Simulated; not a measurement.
Exchange energies: the exact (Fock) value of the Kohn-Sham orbitals and density-functional approximations, as 100 (|E| - |E exact|)/|E exact|, negative where the magnitude is too small. Species: Po4+ [Hg]; Rh4+ [Kr] 4d5; B4+ 1s1; Ge4+ [Ar] 3d10. Calculated with a radial shooting solver on a logarithmic mesh with Libxc functionals: non-relativistic Kohn-Sham, exchange-only B88, spin-polarised, spherical densities, point nucleus. Every spin shell is full or empty, so the densities are truly spherical. Functionals are evaluated on that one density, not self-consistently.

| functional | Po4+ | Rh4+ | B4+ | Ge4+ |
|---|---|---|---|---|
| exact (hartree) | -372.014 | -132.591 | -1.55772 | -76.3113 |
| LDA | -3.75 | -5.15 | -14.19 | -5.79 |
| B88 | +0.04 | -0.01 | -0.80 | +0.14 |
| PBEsol | -1.78 | -2.41 | -6.28 | -2.57 |
| PW91 | +0.02 | -0.06 | -1.72 | +0.08 |
| OPTX | +1.94 | +1.08 | -0.55 | +0.90 |
| AM05 | -3.55 | -4.76 | -10.98 | -5.25 |
| B86b | -0.02 | -0.04 | -1.07 | +0.14 |
| G96 | +0.45 | +0.30 | -0.35 | +0.40 |
| APBE | +0.22 | +0.29 | -0.48 | +0.52 |
| revTPSS | -0.92 | -0.93 | +0.03 | -0.68 |
| MS2 | -0.68 | -0.57 | +0.05 | -0.34 |
| Tao-Mo | -0.85 | -0.81 | +0.06 | -0.56 |
| TASK | -1.79 | -2.29 | +0.04 | -2.42 |

Timing: 4 timed runs behind this needed 0.04 to 0.26 s of wall time each, on one thread (processor not recorded).
